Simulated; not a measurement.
Er3+, 65 electrons, occupied as [Xe] 4f11 (the NIST ground configuration).

All-electron calculation, scalar-relativistic Kohn-Sham, PBE, spin-unpolarised, spherical densities, finite nucleus; Fermi nuclear charge, rms radius 5.2516 fm. Program: a radial shooting solver on a logarithmic mesh with Libxc functionals.

Energy parts (hartree):
| part | energy |
|---|---|
| total | -13083.3972 |
| kinetic | 14182.0188 |
| electron-nucleus | -32029.2310 |
| Hartree | 5040.3954 |
| exchange-correlation | -276.5805 |

Orbitals (lengths in bohr, moments of r in powers of bohr; <r^-3> diverges for s and p1/2; r(max) is where P^2 peaks):
| orbital | occ. | eigenvalue (hartree) | r(max) | <r^-3> | <r^2> | <r> |
|---|---|---|---|---|---|---|
| 1s | 2 | -2109.223 | 0.01286 | - | 0.0005680 | 0.02037 |
| 2s | 2 | -355.3761 | 0.07324 | - | 0.008836 | 0.08647 |
| 2p | 6 | -314.4942 | 0.05956 | 14320 | 0.007187 | 0.07672 |
| 3s | 2 | -80.59608 | 0.2072 | - | 0.05803 | 0.2254 |
| 3p | 6 | -68.15616 | 0.2039 | 3085 | 0.05842 | 0.2245 |
| 3d | 10 | -52.57438 | 0.1664 | 409.4 | 0.04874 | 0.2038 |
| 4s | 2 | -16.88583 | 0.4738 | - | 0.2910 | 0.5078 |
| 4p | 6 | -12.78982 | 0.4951 | 697.5 | 0.3298 | 0.5384 |
| 4d | 10 | -7.29930 | 0.5113 | 77.90 | 0.3932 | 0.5821 |
| 5s | 2 | -3.01242 | 1.103 | - | 1.696 | 1.229 |
| 5p | 6 | -2.03502 | 1.253 | 93.81 | 2.322 | 1.433 |
| 4f | 11 | -1.30247 | 0.5057 | 11.27 | 0.7652 | 0.7665 |

The highest occupied level is 4f at -35.442 eV. Summed over all electrons, <r^2> = 33.25 bohr^2, which gives a Langevin (diamagnetic) susceptibility term of -26.3 x 10^-6 cm^3/mol. The density falls to 0.001 e/bohr^3 at r = 3.13 bohr.

Time and hardware: the calculation behind this took 0.1 s on one thread (processor not recorded).
